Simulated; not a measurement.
A set of 12 reactions (ligand exchange), with CCSD(T)/CBS values in kJ/mol:

```json
{"reaction": "`NB(Cl)CF` + `O[SiH3]` → `NB(Cl)O[SiH3]` + `CF`", "ΔE": "-122.5"}
{"reaction": "`CO[Si](F)(Cl)Cl` + HCl → `F[Si](Cl)(Cl)Cl` + CH₃OH", "ΔE": "24.6"}
{"reaction": "`N=C1OB1N` + HBr → `N=C1OB1Br` + NH₃", "ΔE": "36.8"}
{"reaction": "`CCB(C)O` + `OCS` → `CB(O)SCO` + `CC`", "ΔE": "-80.1"}
{"reaction": "`C[SiH2][GeH2][F]` + H₂S → `[F][GeH2][SiH2]S` + CH₄", "ΔE": "-58.0"}
{"reaction": "`C[SiH2][GeH3]` + `N=C=S` → `S=C=[N][GeH3]` + `C[SiH3]`", "ΔE": "-33.4"}
{"reaction": "`CB[SiH]1C[SiH2]1` + `BS` → `BSBC` + `C1[SiH2][SiH2]1`", "ΔE": "-35.1"}
{"reaction": "`[CH3][Na]` + CH₃SH → `C[S][Na]` + CH₄", "ΔE": "-180.1"}
{"reaction": "`BCC(B)O` + `OB[SiH2][AlH2]` → `BOB[SiH2][AlH2]` + `BCCO`", "ΔE": "-118.1"}
{"reaction": "`BNB(C)N` + `N=CF` → `BN=CF` + `CB(N)N`", "ΔE": "23.5"}
{"reaction": "`[CH3][Cd][CH](C)C` + NH₃ → `C[CH](C)[Cd][NH2]` + CH₄", "ΔE": "-20.8"}
{"reaction": "`[SiH3]O[SiH](Br)O[SiH3]` + `CCSS` → `CCSS[SiH3]` + `O[SiH](Br)O[SiH3]`", "ΔE": "46.4"}
```

Calculated with an electronic-structure code (gas phase, PBE0-D4/def2-TZVP geometries, no zero-point term in ΔE). CCSD(T)/CBS adds triple-zeta CCSD(T) − MP2 to the extrapolated MP2 energy (def2 sets, frozen cores). This one scheme is used for every species. Functionals use def2-TZVPP. B3LYP here is the variant with VWN-RPA as its local correlation; programs differ in this. def2 core potentials past Kr. For Br, Cd, Ge, Na outer-core shells are correlated without core-valence functions, which leaves a few kJ/mol of doubt a bond. Scalar relativity is left out up to krypton. One conformer a species, not always the lowest.

Q: Give the mean, mean absolute and largest difference (level minus CCSD(T)/CBS, kJ/mol) for: r2SCAN-D4, PBE0-D4, B3LYP-D4, ωB97M-V, PBE, r2SCAN, B3LYP, HF/def2-TZVPP, CCSD/def2-TZVPP, CCSD(T)/def2-TZVPP, HF/def2-QZVPP, MP2/def2-QZVPP, HF/CBS(def2), MP2/CBS(def2). (Estimate.)

A: The calculation gave: 
| level | mean | mean absolute | largest |
| --- | --- | --- | --- |
| r2SCAN-D4 | -1.3 | 5.3 | -12.6 |
| PBE0-D4 | 0.4 | 6.1 | 12.2 |
| B3LYP-D4 | -1.1 | 5.0 | -12.2 |
| ωB97M-V | 1.4 | 2.4 | 9.4 |
| PBE | 0.9 | 10.4 | 19.7 |
| r2SCAN | -1.5 | 5.3 | -13.2 |
| B3LYP | -1.8 | 5.8 | -15.3 |
| HF/def2-TZVPP | -8.1 | 18.1 | -67.1 |
| CCSD/def2-TZVPP | 0.9 | 4.2 | -9.6 |
| CCSD(T)/def2-TZVPP | 1.4 | 2.2 | 4.8 |
| HF/def2-QZVPP | -8.2 | 19.1 | -67.4 |
| MP2/def2-QZVPP | -2.3 | 3.0 | -9.3 |
| HF/CBS(def2) | -8.2 | 19.2 | -67.5 |
| MP2/CBS(def2) | -2.9 | 3.4 | -6.8 |

The largest T1 diagnostic in the set is 0.019, for `N=C=S` (customary mark 0.02).

CCSD(T)/CBS is a level of theory with its own doubt, and the functionals carry their triple-zeta basis error, so these figures describe this set and don't rank the functionals.

Wall-clock times of runs on species here (2 to 15 atoms): PBE0-D4/def2-TZVPP single point (45 runs), 0.2 to 15 s each on 2 to 4 threads, plus one NVIDIA H100 GPU for 3 of the runs; B97M-V/def2-TZVPP single point (40 runs), 0.55 to 32 s each on 2 to 4 threads, plus one NVIDIA H100 GPU for one of the runs; MP2/def2-QZVPP single point (30 runs), 4.3 to 70 s each on 2 to 4 threads, plus one NVIDIA H100 GPU for 4 of the runs; PBE0-D4/def2-TZVP vibrational analysis (39 runs), 1.5 s to 9.5 min each on 2 to 4 threads, plus one NVIDIA H100 GPU for one of the runs. They ran on various AMD EPYC, Arm Neoverse and Intel Xeon processors (where recorded). Some hosts and some GPUs were shared with other jobs. The program was a development build.
